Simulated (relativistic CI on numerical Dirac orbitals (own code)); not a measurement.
Cf III: computed level list

These numbers are calculated, not measured: Dirac-Coulomb-Breit CI, separate exchange-only KLI orbitals for each configuration, model QED, valence Slater integrals scaled by 0.85, P86 correlation energy added to each configuration (own radial code, finite nucleus).

CI space (outside the closed core [Xe] 4f14 5d10 6s2): 5f¹⁰6p⁶, 5f⁹6p⁶7s, 5f⁹6p⁶6d, 5f⁹6p⁶7p, 5f⁸6p⁶7s², 5f⁹6p⁶8s, 5f⁹6p⁶7d, 5f⁹6p⁶6f, 5f⁹6p⁶9s, 5f¹²6p⁴, 5f¹¹6p⁵. Levels of other configurations are missing.

The lowest level is 5f¹⁰6p⁶ ⁵I8, with 77 % of that term; Hund's rules for 5f¹⁰6p⁶ give ⁵I with J = 8, in agreement.

| No. | Configuration | Term | J | E (cm⁻¹) | % | Landé g |
| --- | --- | --- | --- | --- | --- | --- |
| 1 | 5f¹⁰6p⁶ | ⁵I | 8 | 0.0 | 77 | 1.219 |
| 2 | 5f¹⁰6p⁶ | ⁵I | 7 | 8773.9 | 89 | 1.162 |
| 3 | 5f¹⁰6p⁶ | ³G | 5 | 9813.1 | 41 | 1.201 |
| 4 | 5f¹⁰6p⁶ | ⁵I | 6 | 11646.4 | 56 | 1.111 |
| 5 | 5f¹⁰6p⁶ | ³D | 2 | 11963.0 | 29 | 1.264 |
| 6 | 5f⁹(6H°)7s | ⁷H° | 8 | 15679.9 | 47 | 1.330 |
| 7 | 5f¹⁰6p⁶ | ⁵F | 4 | 15832.0 | 28 | 1.062 |
| 8 | 5f¹⁰6p⁶ | ⁵I | 5 | 16206.9 | 51 | 1.059 |
| 9 | 5f¹⁰6p⁶ | ⁵F | 4 | 16488.4 | 31 | 1.025 |
| 10 | 5f¹⁰6p⁶ | ³K | 8 | 17296.5 | 42 | 1.096 |
| 11 | 5f⁹(6H°)6d | ⁷H° | 7 | 17345.6 | 32 | 1.293 |
| 12 | 5f⁹(6H°)6d | ⁷H° | 8 | 17674.1 | 34 | 1.313 |
| 13 | 5f⁹(6H°)7s | ⁵H° | 7 | 18949.9 | 44 | 1.252 |
| 14 | 5f¹⁰6p⁶ | ⁵G | 6 | 19018.2 | 62 | 1.245 |
| 15 | 5f¹⁰6p⁶ | ⁵S | 2 | 19373.4 | 51 | 1.579 |
| 16 | 5f¹⁰6p⁶ | ⁵F | 3 | 20047.8 | 66 | 1.241 |
| 17 | 5f¹⁰6p⁶ | ³G | 4 | 20051.2 | 29 | 1.142 |
| 18 | 5f⁹(6H°)6d | ⁷F° | 6 | 20169.4 | 27 | 1.352 |
| 19 | 5f¹⁰6p⁶ | ³D | 1 | 20603.7 | 45 | 0.397 |
| 20 | 5f⁹(6H°)6d | ⁷I° | 9 | 20622.1 | 62 | 1.284 |
| 21 | 5f¹⁰6p⁶ | ⁵F | 5 | 21846.1 | 35 | 1.255 |
| 22 | 5f⁹(6H°)6d | ⁷H° | 6 | 23259.5 | 26 | 1.334 |
| 23 | 5f¹⁰6p⁶ | ³L | 9 | 23492.5 | 84 | 1.095 |
| 24 | 5f⁹(4F°)7s | ⁵F° | 5 | 23567.0 | 28 | 1.382 |
| 25 | 5f¹⁰6p⁶ | ³K | 7 | 23839.5 | 58 | 1.026 |
| 26 | 5f¹⁰6p⁶ | ³F | 2 | 24299.8 | 44 | 0.806 |
| 27 | 5f⁹(6H°)7s | ⁷H° | 6 | 24435.7 | 32 | 1.316 |
| 28 | 5f⁹(6H°)7s | ⁷H° | 7 | 24501.1 | 61 | 1.299 |
| 29 | 5f¹⁰6p⁶ | ³F | 4 | 24594.3 | 28 | 1.084 |
| 30 | 5f⁹(6H°)6d | ⁷H° | 5 | 24649.6 | 36 | 1.234 |

Energies count from the lowest computed level; ° marks odd parity. Percentages are summed over parent terms; the parents shown are those of the largest component, closed shells are left out there.

The mean weight of the leading LS term, summed over parents, in these 30 levels is 46 %, and that of the leading jj configuration (from the same eigenvectors) 58 %, so jj coupling describes them better and the LS labels are nominal.

Correlation outside the listed configurations is missing or only estimated: errors of thousands of cm⁻¹ between configurations and terms are usual at this charge. Rates and lifetimes follow the computed energies and can be off by large factors. The fine structure of a lone outer electron comes out too small, for d and f at times inverted, and misplaced configurations move strength between like terms.

LS names give the leading component of a level, which can be under half, so a name can repeat, a term be missing and a line seem to break the LS rules.

The run behind this needed 10 s of wall time on one thread (processor not recorded).
